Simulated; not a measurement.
Basis-set extrapolation for CH7AlBNO (PBE0-D4/def2-TZVP geometry, frozen core, the Gaussian-basis code of the program). Multiplicity 1, RHF reference.

```
                      def2-TZVPP   def2-QZVPP
                 HF  -437.929097  -437.946046
    MP2 correlation    -0.806378    -0.864788
CCSD(T) correlation    -0.882998      not run
```

Energies in hartree. Use E(X) = E(∞) + A·exp(−7.88·√X) for Hartree–Fock and E(X) = E(∞) + B·X^(−2.97) for correlation, with X = 3 and 4, and add CCSD(T) minus MP2 of the smaller set to the MP2 limit.

What is the CCSD(T) energy at the basis-set limit?

HF limit: -437.946046 + (-0.016949) × 0.13774 = -437.94838. MP2 limit: -0.864788 + (-0.058410) × 0.74074 = -0.90805. Higher-order term: -0.882998 − (-0.806378) = -0.07662. Total: -438.93305 hartree, 317.6 kJ/mol below CCSD(T)/def2-TZVPP.

Wall-clock times of runs on this molecule (12 atoms): PBE0-D4/def2-TZVPP single point, 2.8 s; PBE0-D4/def2-TZVP relaxation, 3.4 min. They ran on 4 threads of Arm Neoverse V1. The hosts were shared, and the program was a development build.
